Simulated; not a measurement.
Values are calculated unless marked as measured or tabulated.
Question: Ionisation of the fermium ion Fm+, [Rn] 5f12 7s1, to [Rn] 5f12 as the strength of local exchange is varied. Level of theory: Dirac Kohn-Sham, Slater X-alpha exchange (alpha = 2/3 is LDA exchange), no correlation, spin-unpolarised, spherical densities, point nucleus; open shells fill j = l - 1/2 first (a radial shooting solver on a logarithmic mesh with Libxc functionals).

| alpha | E(Fm+) (hartree) | exchange (hartree) | IE (eV) | -e of the level emptied (eV) | <r> of it (bohr) |
|---|---|---|---|---|---|
| 0.573 | -34820.2958 | -457.3814 | 11.445 | 8.436 (7s1/2) | 3.596 |
| 0.61 | -34849.8435 | -487.3594 | 11.648 | 8.636 (7s1/2) | 3.566 |
| 0.633 | -34868.2245 | -506.0213 | 11.775 | 8.761 (7s1/2) | 3.548 |
| 0.667 | -34895.4155 | -533.6461 | 11.964 | 8.950 (7s1/2) | 3.522 |
| 0.835 | -35030.1036 | -670.8044 | 12.931 | 9.917 (7s1/2) | 3.395 |
| 0.85 | -35042.1562 | -683.1039 | 13.019 | 10.006 (7s1/2) | 3.384 |
| 1.021 | -35179.8659 | -823.9334 | 14.052 | 11.054 (7s1/2) | 3.265 |
| x | -35008.4201 | -648.6873 | 12.772 | 9.757 (7s1/2) | 3.415 |

Which alpha was used in the last row?

Answer: alpha = 0.808. NIST Atomic Spectra Database: 12.4 +/- 0.4 eV (semi-empirical). The Delta-SCF value meets it near alpha = 0.74. Spin polarisation and multiplet splitting are left out, so open shells lie too high by an amount that depends on their filling.

Beside tabulated values, note that spin-unpolarised runs miss the spin-polarisation part of the exchange energy of open shells.

Run times: 16 timed runs behind this took 0.27 to 0.3 s of wall time each (median 0.29 s), on one thread (processor not recorded).
